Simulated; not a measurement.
Consider the ligand exchange at the Sn–N bond: `[NH2][SnH]([OH])[Cl]` + CH₃OH → `C[O][SnH]([OH])[Cl]` + NH₃.

Calculated with an electronic-structure code (gas phase, PBE0-D4/def2-TZVP geometries, no zero-point term in ΔE). CCSD(T)/CBS is the MP2 limit (def2-TZVPP, def2-QZVPP) plus CCSD(T) − MP2 in def2-TZVPP, frozen cores. This one scheme is used for every species. def2 core potentials past Kr. For Sn outer-core shells are correlated without core-valence functions, which leaves a few kJ/mol of doubt a bond. Each species was taken in one conformer, which may not be the lowest.

| species | CCSD(T)/CBS(def2) energy (Eh) |
| --- | --- |
| `[NH2][SnH]([OH])[Cl]` | -806.16228 |
| CH₃OH | -115.61712 |
| `C[O][SnH]([OH])[Cl]` | -865.27893 |
| NH₃ | -56.50880 |

Q: Work out ΔE.

A: ΔE = (-865.27893) + (-56.50880) − (-806.16228) − (-115.61712) = -0.00833 Eh = -5.2 kcal/mol.

Largest T1 diagnostic among the species: 0.013.

In def2-TZVPP, CCSD(T) changes the Hartree–Fock value by −0.8 kcal/mol (the triples alone add −0.4 kcal/mol) and MP2 changes it by −0.8 kcal/mol. The D4 term adds −0.8 kcal/mol with B3LYP and −0.5 kcal/mol with PBE0; it sums over pairs of atoms, weighted by their polarisabilities, and B3LYP, whose exchange is more repulsive, gets the larger term.

B3LYP here is the variant with VWN-RPA as its local correlation; programs differ in this.

Wall times of runs on species here (4 to 10 atoms): PBE0-D4/def2-TZVPP single point (4 runs), 0.46 to 7.5 s each on 2 to 4 threads; CCSD(T)/def2-QZVPP single point (2 runs), 10 to 87 s each on 2 threads. The processor was AMD EPYC 7R13 (where recorded). Some hosts were shared, so the times are rough. The program was a development build.
